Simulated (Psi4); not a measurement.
AlF3, triplet, geometry from GFN2-xTB (such geometries of metal compounds can be far from the true shape) (a higher spin typed on purpose: for a closed-shell molecule this is an excited state).

Here is a job for Psi4.
```
memory 2 GB

molecule mol {
0 3
  Al   -0.366336    0.172595   -0.154901
  F    -1.163782   -1.344110    0.290905
  F     0.581934    1.618241   -0.536932
  F     1.110999   -0.523434    0.469773
}

set basis 6-311g**
set reference uks

energy('b3lyp5')
print_variables()
```

What does this run give for the dipole moment, <S^2>, number of basis functions?


```yaml
dipole_moment: 0.51 D
"<S^2>": 2.006
number_of_basis_functions: 80
```

These values belong to the state on which the SCF converged, which isn't shown to be the lowest.
